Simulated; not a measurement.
Reaction (redistribution): `C[SeH]` + `C[SiH2][SiH2][SiH2]F` → `C[SiH2][SiH2][SeH]` + `C[SiH2]F`

Program: an electronic-structure code. Geometries: PBE0-D4/def2-TZVP. ΔE: electronic, gas phase. CBS: MP2 limit from def2 TZ/QZ plus the TZ coupled-cluster correction, frozen cores. For Se outer-core shells are correlated without core-valence functions, which leaves a few kJ/mol of doubt a bond. Scalar relativity is left out up to krypton. One conformer a species, not always the lowest.

`C[SeH]`:

Cartesian coordinates in Å:
```
C -0.446 -0.256 0.183
Se 0.534 1.204 -0.656
H -0.330 -1.173 -0.389
H -1.493 0.044 0.176
H -0.119 -0.395 1.211
H 1.855 0.576 -0.526
```

`C[SiH2][SiH2][SiH2]F`:

```xyz
14

C    -1.611    1.386    0.435
Si   -1.021   -0.245    1.144
Si    0.252   -1.408   -0.441
Si    2.131   -0.125   -0.990
F     1.653    1.391   -1.257
H    -2.175    1.950    1.181
H    -2.258    1.220   -0.429
H    -0.762    1.992    0.110
H    -2.174   -1.086    1.573
H    -0.159   -0.017    2.338
H    -0.546   -1.669   -1.673
H     0.736   -2.715    0.088
H     3.101   -0.089    0.136
H     2.835   -0.587   -2.215
```

`C[SiH2][SiH2][SeH]`:

Z-matrix (Å, degrees):
```
C
Si 1 1.873
H 1 1.092 2 110.7
H 1 1.092 2 110.8 3 -120.2
H 1 1.092 2 110.3 3 119.6
Si 2 2.338 1 110.3 3 -64.0
H 2 1.491 1 110.6 3 177.8
H 2 1.491 1 111.1 3 58.3
Se 6 2.293 2 108.9 1 -57.7
H 6 1.488 2 112.1 1 56.1
H 6 1.489 2 112.8 1 178.6
H 9 1.470 6 93.1 2 -53.0
```

`C[SiH2]F`:

Z-matrix (Å, degrees):
```
C
Si 1 1.853
H 1 1.094 2 110.1
H 1 1.092 2 111.0 3 -119.6
H 1 1.092 2 111.1 3 119.7
F 2 1.604 1 109.4 3 179.8
H 2 1.485 1 111.5 3 61.3
H 2 1.485 1 111.5 3 -61.7
```

```csv
species,HF/CBS(def2) energy (Eh)
`C[SeH]`,-2440.10737
`C[SiH2][SiH2][SiH2]F`,-1009.54446
`C[SiH2][SiH2][SeH]`,-3020.38231
`C[SiH2]F`,-429.31755
```

(1) Work out ΔE.

Largest T1 diagnostic among the species: 0.012.

## Answers

(1) ΔE = (-3020.38231) + (-429.31755) − (-2440.10737) − (-1009.54446) = -0.04803 Eh = -30.1 kcal/mol. CCSD(T)/CBS gives -29.2 kcal/mol.

From PBE to PBE0 (25 % exact exchange), in def2-TZVPP and without D4, ΔE moves by −1.6 kcal/mol.

Wall-clock times of runs on species here (6 to 14 atoms): PBE0-D4/def2-TZVPP single point (4 runs), 1.5 to 2.1 s each on 2 to 4 threads, plus one NVIDIA H100 GPU for one of the runs; CCSD(T)/def2-TZVPP single point (4 runs), 1.9 to 85 s each on 2 to 4 threads, plus one NVIDIA H100 GPU for 2 of the runs; PBE0-D4/def2-TZVP relaxation (4 runs), 9.5 to 36 s each on 2 to 4 threads, plus one NVIDIA H100 GPU for one of the runs; PBE0-D4/def2-TZVP vibrational analysis (2 runs), 43 to 59 s each on 2 threads. They ran on AMD EPYC 7R13 or AMD EPYC 9R45 (where recorded). Some hosts and some GPUs were shared with other jobs. The program was a development build.
